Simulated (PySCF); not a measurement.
## Rn²⁺: excitation energy

Rn²⁺ [Xe] 4f14 5d10 6s2 6p4 (3P) → Rn²⁺ [Xe] 4f14 5d10 6s2 6p3 7s1 (5S), as a difference of total energies. Computed with PySCF 2.14 in aug-cc-pVQZ-PP with ECP60MDF, with scalar relativity through the core potential. Correlated levels: valence: 5s2 5p6 5d10 frozen. The calculations carry no spin-orbit coupling.

```json
{"method": "UHF", "excitation energy (eV)": "12.183"}
{"method": "MP2 (valence)", "excitation energy (eV)": "12.460"}
{"method": "SCS-MP2 (valence)", "excitation energy (eV)": "12.729"}
{"method": "CCSD (valence)", "excitation energy (eV)": "12.587"}
{"method": "CCSD(T) (valence)", "excitation energy (eV)": "12.581"}
```

How much does correlation contribute at CCSD(T) (valence)?

12.581 − (12.183) = 0.398 eV, measured against UHF.

Spin-orbit coupling is strong in these open shells (close to jj coupling). The scalar numbers leave it out and a first-order estimate fails, so it can dominate the gap to the real levels.

The promoted electron is Rydberg-like, and one or two diffuse shells describe it only roughly, which tends to raise the upper state.
